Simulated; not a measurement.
Problem. The mean radii <r> (bohr) of the occupied orbitals of an atom or ion are listed with their occupations. Calculated with a radial shooting solver on a logarithmic mesh with Libxc functionals: scalar-relativistic Kohn-Sham, SCAN, spin-polarised, spherical densities, finite nucleus; meta-GGA in the generalised Kohn-Sham scheme; Fermi nuclear charge, rms radius of each element as measured or else 0.836 A^(1/3) + 0.57 fm.

orbital  occ.      <r>
1s up       1  0.01301
1s down     1  0.01301
2s up       1  0.05456
2s down     1  0.05456
2p up       3  0.05130
2p down     3  0.05130
3s up       1   0.1407
3s down     1   0.1407
3p up       3   0.1457
3p down     3   0.1457
3d up       5   0.1328
3d down     5   0.1328
4s up       1   0.3027
4s down     1   0.3027
4p up       3   0.3265
4p down     3   0.3264
4d up       5   0.3371
4d down     5   0.3369
4f up       7   0.3276
4f down     7   0.3272
5s up       1   0.6000
5s down     1   0.5992
5p up       3   0.6564
5p down     3   0.6555
5d up       2   0.7145

Name the element and its charge. Open shells, if any, are filled with parallel spins first.

Solution. Z = 95, americium, charge +25: Am25+ in [Xe] 4f14 5d2. The 1s radius gives Z: for a bare nucleus <r> = (2 gamma + 1)/(2Z) with gamma = sqrt(1 - (Z/c)^2), 0.01285 bohr for Z = 95, and screening makes it slightly larger (0.01301 here). The occupations add up to 70, and the charge is Z minus that.

Time and hardware: the calculation behind this took 0.24 s (wall time) on one thread (processor not recorded).
